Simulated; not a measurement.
Method: frozen-core CCSD(T)/cc-pVTZ // B3LYP-D3(BJ)/def2-TZVP. The geometry is that of the parent before the electron was removed.

Input:
```yaml
crystal:
  periodic: [false, false, false]
  atoms:
    - { symbol: C, position_ang: [1.922492, -0.25046, -0.285174] }
    - { symbol: C, position_ang: [0.729619, -0.095533, -0.224253] }
    - { symbol: B, position_ang: [-0.732056, 0.09508, -0.149857] }
    - { symbol: N, position_ang: [-1.957055, 0.255144, -0.087649] }
    - { symbol: H, position_ang: [2.975937, -0.386836, -0.339039] }
    - { symbol: H, position_ang: [-2.93894, 0.382604, -0.037354] }
basis:
  gaussian: { orbitals: cc-pVTZ }
correlation:
  method: ccsd_t
total_charge: 1
magnetization:
  spin_polarized: true
  initial_magnetization: 1
```

Output:

```
WARN dft: RAYON_NUM_THREADS=2 ignored (pool sized by the plan → 2); use --threads N
Functional definition: HF
870 factors; integrals over basis functions are off by at most 1.2e-3 eV
mean field evaluation 1: about -4230.6212 eV, gradient 3.6e1 eV
mean field evaluation 2: about -4230.6265 eV, gradient 3.6e1 eV
mean field evaluation 4: about -4236.2764 eV, gradient 4.6e0 eV
mean field evaluation 8: about -4236.9296 eV, gradient 1.2e0 eV
mean field evaluation 16: about -4237.1505 eV, gradient 4.9e-2 eV
mean field evaluation 32: about -4237.1506 eV, gradient 1.5e-5 eV
mean field evaluation 64: about -4237.1486 eV, gradient 5.4e-1 eV
mean field evaluation 96: about -4236.2696 eV, gradient 4.6e0 eV
mean field evaluation 128: about -4236.9910 eV, gradient 4.8e0 eV
mean field evaluation 160: about -4237.1506 eV, gradient 5.6e-4 eV
mean field evaluation 192: about -4236.0468 eV, gradient 3.6e0 eV
mean field evaluation 224: about -4237.1506 eV, gradient 2.0e-4 eV
mean field evaluation 256: about -4231.3061 eV, gradient 7.3e-4 eV
mean field evaluation 288: about -4237.1376 eV, gradient 2.0e-1 eV
mean field evaluation 320: about -4237.1506 eV, gradient 1.3e-2 eV
mean field evaluation 352: about -4232.3317 eV, gradient 8.7e-1 eV
mean field evaluation 384: about -4232.3491 eV, gradient 1.4e-3 eV
mean field evaluation 416: about -4231.3045 eV, gradient 4.8e-1 eV
mean field evaluation 448: about -4233.2396 eV, gradient 7.5e-3 eV
mean field evaluation 480: about -4229.3920 eV, gradient 2.4e0 eV
mean field -4237.15062018 eV, -155.7124132477 hartree, gradient 7.3e-8 eV, S^2 0.919927; 9 other end points of the search recorded, 0 dependent functions left out
4 core orbitals not correlated
reference -4237.15062018 eV, -155.7124132477 hartree; 9, 8 occupied and 135, 136 virtual orbitals, 870 factors
second order -13.93079793 eV of doubles, -0.00000000 eV of singles
cycle   1  -14.16326708 eV  change   -2.3e-1 eV  update   1.1e-1
cycle   2  -14.63826467 eV  change   -4.7e-1 eV  update   4.4e-2
cycle   3  -14.81522664 eV  change   -1.8e-1 eV  update   3.6e-2
cycle   4  -14.83896642 eV  change   -2.4e-2 eV  update   1.8e-2
cycle   5  -14.84491037 eV  change   -5.9e-3 eV  update   1.2e-2
cycle   6  -14.85226821 eV  change   -7.4e-3 eV  update   6.5e-3
cycle   7  -14.85474744 eV  change   -2.5e-3 eV  update   5.1e-3
cycle   8  -14.85805077 eV  change   -3.3e-3 eV  update   3.6e-3
cycle   9  -14.85943983 eV  change   -1.4e-3 eV  update   1.6e-3
cycle  10  -14.85947874 eV  change   -3.9e-5 eV  update   5.3e-4
cycle  11  -14.85994705 eV  change   -4.7e-4 eV  update   2.0e-4
cycle  12  -14.86002342 eV  change   -7.6e-5 eV  update   9.1e-5
cycle  13  -14.86007007 eV  change   -4.7e-5 eV  update   4.1e-5
cycle  14  -14.86007102 eV  change   -9.5e-7 eV  update   2.0e-5
perturbative correction -0.80153557 eV, -0.0294558890 hartree
Total energy: -4252.81222677 eV, -156.2879666742 hartree
```

Cost: around 2.8 core-minutes (rough).
